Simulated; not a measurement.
Reactions of CH8AlClSi2, SMILES `C[SiH2][SiH]([AlH2])Cl`.

Gas-phase electronic energies from the program, PBE0-D4/def2-TZVP geometries. CBS: MP2 limit from def2 TZ/QZ plus the TZ coupled-cluster correction, frozen cores. This one scheme is used for every species, atoms too. Double bonds are as drawn, so ΔE can hold a change between cis and trans. Functionals use def2-TZVPP. B3LYP here is the variant with VWN-RPA as its local correlation; programs differ in this. Open shells (•) are unrestricted, without spin–orbit coupling. Spin–orbit coupling would lower the free atoms: a little for Al, C, Cl, Si. For Br outer-core shells are correlated without core-valence functions, so the limit isn't a true one: a few kJ/mol of doubt a bond, and 10 to 20 or more in all where bonds break to atoms. Scalar relativity is left out up to krypton. One conformer a species, not always the lowest.

```csv
reaction,CCSD(T)/CBS(def2) (kcal/mol)
`C[SiH2][SiH]([AlH2])Cl` + `CC[NH][AlH2]` → `[AlH2][SiH]([SiH3])Cl` + `CC(C)[NH][AlH2]`,6.6
`C[SiH2][SiH]([AlH2])Cl` + H₂O → `C[SiH2][SiH](O)Cl` + `[AlH3]`,?
`C[SiH2][SiH]([AlH2])Cl` + H₂ → `C[SiH2][SiH2]Cl` + `[AlH3]`,-2.3
`C[SiH2][SiH]([AlH2])Cl` + `CCS` → `CCS[SiH2]C` + `[AlH2][SiH2]Cl`,-12.6
`C[SiH2][SiH]([AlH2])Cl` + `COB(O)Br` → `COB(Br)OC` + `[AlH2][SiH]([SiH3])Cl`,22.0
`C[SiH2][SiH]([AlH2])Cl` + `[NH2][ZnH]` → `C[SiH2][NH][ZnH]` + `[AlH2][SiH2]Cl`,?
`C[SiH2][SiH]([AlH2])Cl` + `C/N=C\[SiH3]` → `[AlH2]/[N]=C\[SiH3]` + `C[SiH2][SiH](C)Cl`,-34.6
`C[SiH2][SiH]([AlH2])Cl` → Al• + C• + Cl• + 8 H• + 2 Si•,957.8
`C[SiH2][SiH]([AlH2])Cl` → `C[Si]([AlH2])([SiH3])Cl`,?
`C[SiH2][SiH]([AlH2])Cl` + `BN` → `B[NH][AlH2]` + `C[SiH2][SiH2]Cl`,-18.3
```

**Question.** Fill in the missing values. (Estimate.)

**Answer.** The calculation gave: `C[SiH2][SiH]([AlH2])Cl` + H₂O → `C[SiH2][SiH](O)Cl` + `[AlH3]`: -20.7 kcal/mol; `C[SiH2][SiH]([AlH2])Cl` + `[NH2][ZnH]` → `C[SiH2][NH][ZnH]` + `[AlH2][SiH2]Cl`: -14.5 kcal/mol; `C[SiH2][SiH]([AlH2])Cl` → `C[Si]([AlH2])([SiH3])Cl`: -0.8 kcal/mol.

Largest T1 diagnostic: 0.018, for Al•.

Wall times of runs on species here (2 to 15 atoms): PBE0-D4/def2-TZVPP single point (22 runs), 0.05 to 9.5 s each on 2 to 4 threads, plus one NVIDIA H100 GPU for 3 of the runs; PBE0-D4/def2-TZVP vibrational analysis (18 runs), 0.15 s to 7.8 min each on 2 to 4 threads, plus one NVIDIA H100 GPU for one of the runs. They ran on various AMD EPYC, Arm Neoverse and Intel Xeon processors (where recorded). Some hosts and some GPUs were shared, and the program was a development build.
